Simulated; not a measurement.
Species: Sc+. Configuration: [Ar] 4s1 4d1 (not the ground configuration).

Method: Dirac Kohn-Sham, BLYP, spin-unpolarised, spherical densities, finite nucleus; open shells are shared between the two j in proportion to 2j + 1; Fermi nuclear charge, rms radius 3.5459 fm; computed with a radial shooting solver on a logarithmic mesh with Libxc functionals.

Energy parts (hartree):
part                       energy
total                  -763.69142
kinetic                 770.48847
electron-nucleus      -1803.84256
Hartree                 308.33292
exchange-correlation    -38.67024

Orbitals (lengths in bohr, moments of r in powers of bohr):
orbital,occ.,eigenvalue (hartree),<r^4>,<r>,<1/r>
1s1/2,2,-162.2418,0.0001326,0.07304,20.77
2s1/2,2,-18.05365,0.03454,0.3435,4.304
2p1/2,2,-15.00984,0.02783,0.3060,4.235
2p3/2,4,-14.83915,0.02865,0.3086,4.186
3s1/2,2,-2.59420,2.695,1.061,1.326
3p1/2,2,-1.81171,3.935,1.135,1.208
3p3/2,4,-1.79191,4.036,1.143,1.198
3d3/2,0,-0.63378,15.67,1.449,0.8981
3d5/2,0,-0.63222,15.78,1.452,0.8962
4s1/2,1,-0.48512,165.5,3.033,0.4363
4p1/2,0,-0.33263,341.9,3.608,0.3643
4p3/2,0,-0.33052,348.4,3.626,0.3623
4d3/2,0.4,-0.14884,2051,5.602,0.2376
4d5/2,0.6,-0.14870,2057,5.607,0.2374

The highest occupied level is 4d5/2 at -4.046 eV. The configuration is held as typed, so some empty levels lie below it. The electron density at the nucleus is 7266 e/bohr^3. The density falls to 0.001 e/bohr^3 at r = 4.83 bohr. Summed over all electrons, <r^2> = 59.25 bohr^2, which gives a Langevin (diamagnetic) susceptibility term of -46.9 x 10^-6 cm^3/mol.

The calculation behind this took 0.12 s on one thread (processor not recorded).
